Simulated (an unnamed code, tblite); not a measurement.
Removing and adding an electron: mer-MoBr3(py)3 (C₁₅H₁₅Br₃MoN₃). Total charge 0; quartet. Geometry: r2SCAN-D4/def2-SVP. The unnamed code, gas phase; energy differences of separate SCF runs; the oxidised species is a triplet (the quintet lies 1.13 eV higher at PBE0-D4/def2-TZVP); the reduced species is a triplet (the quintet lies 0.64 eV higher at PBE0-D4/def2-TZVP).

```xyz
37

Mo    0.207   -0.916    0.586
Br   -2.314   -0.969    1.136
Br    2.676   -0.632   -0.111
Br    0.684   -3.014    1.927
N    -0.210    0.920   -0.588
C     0.594    2.001   -0.493
C     0.358    3.174   -1.205
C    -0.739    3.236   -2.068
C    -1.566    2.115   -2.175
C    -1.276    0.985   -1.416
H     1.462    1.893    0.163
H     1.038    4.020   -1.084
H    -0.945    4.141   -2.646
H    -2.438    2.110   -2.833
H    -1.918    0.100   -1.437
N     0.578    0.342    2.347
C    -0.261    1.343    2.688
C    -0.038    2.160    3.792
C     1.089    1.933    4.586
C     1.951    0.891    4.239
C     1.667    0.119    3.115
H    -1.146    1.459    2.055
H    -0.749    2.955    4.024
H     1.289    2.554    5.463
H     2.842    0.666    4.830
H     2.309   -0.707    2.801
N    -0.178   -2.108   -1.217
C     0.361   -1.776   -2.410
C     0.123   -2.512   -3.567
C    -0.695   -3.642   -3.494
C    -1.244   -3.991   -2.259
C    -0.967   -3.202   -1.145
H     1.021   -0.904   -2.408
H     0.585   -2.200   -4.506
H    -0.896   -4.244   -4.385
H    -1.885   -4.868   -2.147
H    -1.372   -3.432   -0.157
```

In the def2 sets Mo takes a core potential; there is no spin–orbit coupling. The xTB rows come from tblite. B3LYP takes the VWN-RPA correlation. Single mean-field runs in def2-TZVP are fitted with def2-universal-jkfit. HOMO above LUMO, or a gap near zero within one spin, warns that the state may not be the lowest or that an electron is smeared out.

| level | −HOMO (eV) | vertical IE (eV) | −LUMO (eV) | vertical EA (eV) | HOMO–LUMO gap (eV) | IE − EA (eV) | remarks |
| --- | --- | --- | --- | --- | --- | --- | --- |
| GFN2-xTB | – | 10.61 | – | 7.21 | – | 3.40 | – |
| PBE-D4/def2-TZVP | 4.06 | 6.15 | 3.25 | 1.61 | 0.81 | 4.54 | HOMO above zero (-1 triplet), spin-contaminated (⟨S²⟩ 2.12) (-1 triplet) |
| r2SCAN-D4/def2-TZVP | 4.40 | 6.39 | 3.04 | – | 1.36 | – | – |
| r2SCAN0-D4/def2-TZVP | 5.65 | 6.79 | 2.22 | – | 3.43 | – | – |

Question: Estimate the rows for GFN1-xTB, LDA (SPW92)/def2-TZVP, B3LYP-D4/def2-TZVP, PBE0-D4/def2-TZVP.

Answer: 
```tsv
level	−HOMO (eV)	vertical IE (eV)	−LUMO (eV)	vertical EA (eV)	HOMO–LUMO gap (eV)	IE − EA (eV)	remarks
GFN1-xTB	–	10.59	–	7.15	–	3.44	–
LDA (SPW92)/def2-TZVP	4.15	6.23	3.63	1.89	0.52	4.34	gap within one spin near zero (+1 triplet)
B3LYP-D4/def2-TZVP	5.05	6.47	2.55	1.38	2.50	5.09	spin-contaminated (⟨S²⟩ 2.27) (-1 triplet)
PBE0-D4/def2-TZVP	5.35	6.58	2.32	–	3.03	–	–
```

Relaxing the oxidised species (r2SCAN-D4/def2-SVP) changes its energy by -0.20 eV at PBE-D4/def2-TZVP, so the adiabatic ionisation energy to this nearest minimum is 5.95 eV. At PBE0-D4/def2-TZVP it is 6.33 eV.  Relaxing the reduced species (r2SCAN-D4/def2-SVP) changes its energy by -0.13 eV at PBE-D4/def2-TZVP, so the adiabatic electron affinity to this nearest minimum is 1.74 eV.  Run but left out: r2SCAN-D4/def2-TZVP, PBE0-D4/def2-TZVP, r2SCAN0-D4/def2-TZVP (charge -1 triplet: ⟨S²⟩ 2.34 to 2.53, where a pure state has 2.00).   A HOMO above zero means that the electron is unbound at that level or that self-interaction error raises the level; the energy of removing that electron tells which. HOMO and LUMO are the levels of the spin that leaves or enters (xTB has no such levels and no spin-polarisation term). Other spin states of the ions may lie lower, which would lower the ionisation energy or raise the affinity. Raw xTB energy differences between charge states are shifted by several eV; the methods need an empirical correction for them. Sets without diffuse functions give affinities that are too small.

Time and hardware: timed runs behind this (inputs of 37 atoms), on AMD EPYC 7R13. Among them: PBE-D4/def2-TZVP single point in the unnamed code (5 runs), 15 to 27 s each on one NVIDIA H100 GPU, with 2 threads; r2SCAN-D4/def2-TZVP single point in the unnamed code (2 runs), 23 to 27 s each on one NVIDIA H100 GPU, with 2 threads; B3LYP-D4/def2-TZVP single point in the unnamed code (3 runs), 25 to 29 s each on one NVIDIA H100 GPU, with 2 threads; PBE0-D4/def2-TZVP single point in the unnamed code (2 runs), 24 to 30 s each on one NVIDIA H100 GPU, with 2 threads; r2SCAN0-D4/def2-TZVP single point in the unnamed code (2 runs), 27 to 44 s each on one NVIDIA H100 GPU, with 2 threads. The times give a sense of scale, and aren't a controlled comparison. The hosts and some GPUs were shared with other jobs. The unnamed code was a development build.
